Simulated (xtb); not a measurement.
xtb input (GFN1-xTB):

```bash
xtb mol.xyz --gfn 1 --sp --chrg 0 --uhf 0
```
mol.xyz:
```
7

O     -1.07062083     0.45294967     0.28778807
C     -0.11330540    -0.51406056    -0.06751914
O      1.17599322     0.02511925    -0.22499623
H     -1.11990315     1.10353250    -0.42323741
H     -0.34489975    -0.98475515    -1.02619164
H     -0.14958005    -1.25867342     0.73152913
H      1.45123623     0.39970806     0.62068013
```

Output:

```
           -------------------------------------------------
          |                Calculation Setup                |
           -------------------------------------------------

           -------------------------------------------------
          |                 G F N 1 - x T B                 |
           -------------------------------------------------

        Reference                      10.1021/acs.jctc.7b00118
      * Hamiltonian:
        H0-scaling (s, p, d)           1.850000    2.250000    2.000000
        zeta-weighting                 0.000000
      * Dispersion:
        s8                             2.400000
        a1                             0.630000
        a2                             5.000000
        s9                             0.000000
      * Repulsion:
        kExp                           1.500000
        rExp                           1.000000
      * Coulomb:
        alpha                          2.000000
        third order                    atomic
        anisotropic                    false
      * Halogen bond correction:
        rad-scale                      1.300000
        damping                        0.440000

          ...................................................
          :                      SETUP                      :
          :.................................................:
          :  # basis functions                  20          :
          :  # atomic orbitals                  20          :
          :  # shells                           14          :
          :  # electrons                        20          :
          :  # halogen bonds                     0          :
          :  max. iterations                   250          :
          :  Hamiltonian                  GFN1-xTB          :
          :  restarted?                      false          :
          :  GBSA solvation                  false          :
          :  PC potential                    false          :
          :  electronic temp.          300.0000000     K    :
          :  accuracy                    1.0000000          :
          :  -> integral cutoff          0.2500000E+02      :
          :  -> integral neglect         0.1000000E-07      :
          :  -> SCF convergence          0.1000000E-05 Eh   :
          :  -> wf. convergence          0.2000000E-04 e    :
          :  Broyden damping             0.4000000          :
          :  net charge                          0          :
          :  unpaired electrons                  0          :
          ...................................................

 iter      E             dE          RMSdq      gap      omega  full diag
   1    -13.7107895 -0.137108E+02  0.638E+00    9.48       0.0  T
   2    -13.7516639 -0.408744E-01  0.368E+00    9.49       1.0  T
   3    -13.7518365 -0.172607E-03  0.113E+00    9.54       1.0  T
   4    -13.7518945 -0.580061E-04  0.377E-02    9.56       1.0  T
   5    -13.7518992 -0.466477E-05  0.236E-02    9.55       1.6  T
   6    -13.7519022 -0.302799E-05  0.197E-03    9.55      19.2  T
   7    -13.7519022 -0.211201E-07  0.911E-04    9.55      41.5  T
   8    -13.7519022 -0.504383E-08  0.479E-05    9.55     788.9  T
   9    -13.7519022 -0.100862E-10  0.135E-06    9.55   28050.4  T

   *** convergence criteria satisfied after 9 iterations ***

         #    Occupation            Energy/Eh            Energy/eV
      -------------------------------------------------------------
         1        2.0000           -0.7894028             -21.4807
       ...           ...                  ...                  ...
         4        2.0000           -0.6472868             -17.6136
         5        2.0000           -0.5964013             -16.2289
         6        2.0000           -0.5953097             -16.1992
         7        2.0000           -0.5732088             -15.5978
         8        2.0000           -0.5073500             -13.8057
         9        2.0000           -0.4953335             -13.4787
        10        2.0000           -0.4726935             -12.8626 (HOMO)
        11                         -0.1216435              -3.3101 (LUMO)
        12                         -0.1110073              -3.0207
        13                         -0.1109672              -3.0196
        14                         -0.0684674              -1.8631
        15                          0.1074741               2.9245
       ...                                ...                  ...
        20                          0.3863563              10.5133
      -------------------------------------------------------------
                  HL-Gap            0.3510500 Eh            9.5526 eV
             Fermi-level           -0.2971685 Eh           -8.0864 eV

 SCC (total)                   0 d,  0 h,  0 min,  0.004 sec
 SCC setup                      ...        0 min,  0.000 sec (  2.560%)
 Dispersion                     ...        0 min,  0.000 sec (  1.406%)
 classical contributions        ...        0 min,  0.000 sec (  0.658%)
 integral evaluation            ...        0 min,  0.001 sec ( 22.027%)
 iterations                     ...        0 min,  0.001 sec ( 33.108%)
 molecular gradient             ...        0 min,  0.001 sec ( 35.522%)
 printout                       ...        0 min,  0.000 sec (  4.416%)

         :::::::::::::::::::::::::::::::::::::::::::::::::::::
         ::                     SUMMARY                     ::
         :::::::::::::::::::::::::::::::::::::::::::::::::::::
         :: total energy             -13.668399723037 Eh    ::
         :: gradient norm              0.016071812576 Eh/a0 ::
         :: HOMO-LUMO gap              9.552556623381 eV    ::
         ::.................................................::
         :: SCC energy               -13.751902228302 Eh    ::
         :: -> electrostatic           0.088022021655 Eh    ::
         :: repulsion energy           0.084605662805 Eh    ::
         :: dispersion energy         -0.001103157540 Eh    ::
         :: halogen bond corr.         0.000000000000 Eh    ::
         :: add. restraining           0.000000000000 Eh    ::
         :: total charge              -0.000000000000 e     ::
         :::::::::::::::::::::::::::::::::::::::::::::::::::::

           -------------------------------------------------
          |                Property Printout                |
           -------------------------------------------------

    * Orbital Energies and Occupations

         #    Occupation            Energy/Eh            Energy/eV
      -------------------------------------------------------------
         1        2.0000           -0.7894028             -21.4807
         2        2.0000           -0.7817333             -21.2720
         3        2.0000           -0.6771805             -18.4270
         4        2.0000           -0.6472868             -17.6136
         5        2.0000           -0.5964013             -16.2289
         6        2.0000           -0.5953097             -16.1992
         7        2.0000           -0.5732088             -15.5978
         8        2.0000           -0.5073500             -13.8057
         9        2.0000           -0.4953335             -13.4787
        10        2.0000           -0.4726935             -12.8626 (HOMO)
        11                         -0.1216435              -3.3101 (LUMO)
        12                         -0.1110073              -3.0207
        13                         -0.1109672              -3.0196
        14                         -0.0684674              -1.8631
        15                          0.1074741               2.9245
        16                          0.1349364               3.6718
        17                          0.2664568               7.2507
Note: The following floating-point exceptions are signalling: IEEE_DENORMAL
normal termination of xtb
        18                          0.3416802               9.2976
        19                          0.3825873              10.4107
        20                          0.3863563              10.5133
      -------------------------------------------------------------
                  HL-Gap            0.3510500 Eh            9.5526 eV
             Fermi-level           -0.2971685 Eh           -8.0864 eV

  Mulliken/CM5 charges         n(s)   n(p)   n(d)
     1O    -0.57385 -0.78813   1.694  4.880  0.000
     2C     0.40411  0.34244   0.950  2.646  0.000
     3O    -0.57385 -0.78813   1.694  4.880  0.000
     4H     0.34603  0.52025   0.654  0.000  0.000
     5H     0.02576  0.09665   0.974  0.000  0.000
     6H     0.02576  0.09665   0.974  0.000  0.000
     7H     0.34603  0.52025   0.654  0.000  0.000

Wiberg/Mayer (AO) data.
largest (>0.10) Wiberg bond orders for each atom

 ---------------------------------------------------------------------------
     #   Z sym  total        # sym  WBO       # sym  WBO       # sym  WBO
 ---------------------------------------------------------------------------
     1   8 O    1.920 --     2 C    0.962     4 H    0.875
     2   6 C    3.866 --     6 H    0.971     5 H    0.971     1 O    0.962
                             3 O    0.962
     3   8 O    1.920 --     2 C    0.962     7 H    0.875
     4   1 H    0.895 --     1 O    0.875
     5   1 H    1.019 --     2 C    0.971
     6   1 H    1.019 --     2 C    0.971
     7   1 H    0.895 --     3 O    0.875
 ---------------------------------------------------------------------------

Topologies differ in total number of bonds
Writing topology from bond orders to xtbtopo.mol

 dipole moment from electron density (au)
     X       Y       Z
   0.0316   0.1435   0.0189  total (Debye):    0.377

           -------------------------------------------------
          | TOTAL ENERGY              -13.668399723037 Eh   |
          | GRADIENT NORM               0.016071812576 Eh/α |
          | HOMO-LUMO GAP               9.552556623381 eV   |
           -------------------------------------------------

------------------------------------------------------------------------
------------------------------------------------------------------------
 total:
 SCF:
```
